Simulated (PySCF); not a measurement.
## Telling isomers of C2H10N2OSi2 apart by NMR

- geometry: GFN2-xTB
- shieldings: GIAO PBE0/pcSseg-1
- program: PySCF
- single conformer, relativity neglected, isolated molecule, equivalent nuclei averaged

Shifts are taken against calculated references (same method and geometry level): ¹H, ¹³C against TMS. Where no couplings were computed, multiplicities follow the n + 1 count of equivalent neighbours, and m marks all less simple cases (inequivalent or close neighbours, rings, F or P nearby). Acid and N–H amide carbonyl carbons lie up to 10 ppm further downfield in solution (hydrogen bonding). Shifts are as computed. Against solution values, carbons near 30 ppm lie about +3 ppm off and those near 130 ppm about +5 ppm. Of 1309 compounds with measured shifts, 239 miss one by over three times the rms of a fit or turn the order of signals round; such compounds aren't used in these exercises. OH and NH positions are gas-phase values without hydrogen bonding to other molecules.

(1) Tabulate the signals of `N[SiH2]C(=O)NC[SiH3]`, `C=C[Si](N)(N)O[SiH3]`, `C[Si@](N)([SiH3])NC=O` and their relative energies.

(2) What is the quickest way to tell C=C[Si](N)(N)O[SiH3] from C[Si@](N)([SiH3])NC=O?

(3) What is the quickest way to tell N[SiH2]C(=O)NC[SiH3] from C[Si@](N)([SiH3])NC=O?

(4) What is the quickest way to tell N[SiH2]C(=O)NC[SiH3] from C=C[Si](N)(N)O[SiH3]?

Answers

(1) 
```json
{"SMILES": "N[SiH2]C(=O)NC[SiH3]", "carbon types": "1×C 1×CH2", "δC": "187.2, 25.0", "δH": "5.41 (br s, 1H), 4.88 (s, 2H), 4.63 (t, 3H), 2.52 (q, 2H), 0.53 (br s, 2H)", "E rel. (kcal/mol)": "60.3"}
{"SMILES": "C=C[Si](N)(N)O[SiH3]", "carbon types": "1×CH 1×CH2", "δC": "144.2, 140.3", "δH": "6.29 (m, 1H), 6.23 (m, 1H), 6.13 (m, 1H), 5.17 (s, 3H), 0.56 (br s, 4H)", "E rel. (kcal/mol)": "0.0"}
{"SMILES": "C[Si@](N)([SiH3])NC=O", "carbon types": "1×CH 1×CH3", "δC": "168.3, 3.1", "δH": "8.30 (s, 1H), 4.68 (br s, 1H), 3.67 (s, 3H), 0.33 (s, 3H), 0.17 (br s, 2H)", "E rel. (kcal/mol)": "28.0"}
```

Energies are electronic energies at PBE0/pcSseg-1 on these geometries, without zero-point or thermal terms, each for the one conformer computed, which needn't be the lowest.

(2) Both give the same number of carbon signals, but DEPT or the intensities differ. The first has a terminal =CH2 carbon at 140.3 ppm, the second a methyl carbon bonded to Si (CH3) at 3.1 ppm. Their most deshielded carbons lie at 144.2 and 168.3 ppm. In the proton spectra the most deshielded non-exchanging signals are 6.29 (m, 1H) and 8.30 (s, 1H).

(3) Both give the same number of carbon signals, but DEPT or the intensities differ. The first has a carbonyl carbon (C) at 187.2 ppm, the second an amide carbonyl carbon (CH) at 168.3 ppm. In the proton spectra the most deshielded non-exchanging signals are 4.88 (s, 2H) and 8.30 (s, 1H).

(4) Both give the same number of carbon signals, but DEPT or the intensities differ. The first has a carbonyl carbon (C) at 187.2 ppm, the second an alkene CH at 144.2 ppm. In the proton spectra the most deshielded non-exchanging signals are 4.88 (s, 2H) and 6.29 (m, 1H).

Run times: 3 timed runs behind this (PBE0/pcSseg-1 NMR shielding; inputs of 17 atoms) took 58 to 86 s of wall time each, on one thread of Arm Neoverse N1 or Intel Xeon at 2.5 GHz. The hosts were shared, so the times are rough.
